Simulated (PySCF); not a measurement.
Y(III) with different ligands

Computed with PySCF 2.14.0, PBE0, def2-SVP on the ligands, density fitting, scalar-relativistic core potentials, no spin-orbit coupling, vacuum. The metal has def2-SVP with ECP28. Each complex is relaxed within the symmetry of a template of the same shape. Distances are means of the shortest metal–ligand contacts, charges and spins Mulliken's; removal energies are rigid, with the ligand's formal charge and no counterpoise, so too large; for an anion taken off a cation in vacuum most of it is the attraction of opposite charges, and multiply charged cations can part far more cheaply with an electron moved from ligand to metal. Ligands: MeCN acetonitrile.

| complex | point group | M–first ligand (Å) | charge on M (e) | HOMO–LUMO gap (eV) | removal of one first-named ligand (eV) | strongest infrared band, degenerate modes summed (cm⁻¹) | unstable modes (below −25 cm⁻¹) |
| --- | --- | --- | --- | --- | --- | --- | --- |
| [Y(H2CO)]3+ | C2v | 2.038 | 2.37 | 5.63 | 6.82 | 1432 | 0 |
| [Y(MeCN)]3+ | C3v | 2.093 | 2.26 | 5.48 | 8.06 | – | 0 |
| [Y(NH3)]3+ | C3v | 2.268 | 2.40 | 7.40 | 6.13 | – | 0 |
| [Y(H2O)]3+ | C2v | 2.136 | 2.49 | 7.36 | 5.51 | 3366 | 0 |
| [Y(PH3)]3+ | C3v | 2.855 | 2.25 | 4.50 | 6.10 | – | 0 |

What does the calculation give for [Y(HCN)]3+?

point group: C∞v, M–first ligand (Å): 2.173, charge on M (e): 2.43, HOMO–LUMO gap (eV): 7.02, removal of one first-named ligand (eV): 6.13, strongest infrared band, degenerate modes summed (cm⁻¹): 2135, unstable modes (below −25 cm⁻¹): 0.
```xyz
4

Y     0.0000    0.0000   -0.5130
N     0.0000    0.0000    1.6598
C     0.0000    0.0000    2.8272
H     0.0000    0.0000    3.9452
```

One start shape was tried for each, so a minimum needn't be the lowest isomer.

Run times: 24 timed runs behind this (inputs of 4 to 7 atoms) needed 0.1 to 46 s of wall time each (median 6.7 s), on 2 threads of various Arm Neoverse and Intel Xeon processors. The hosts were shared with other jobs.
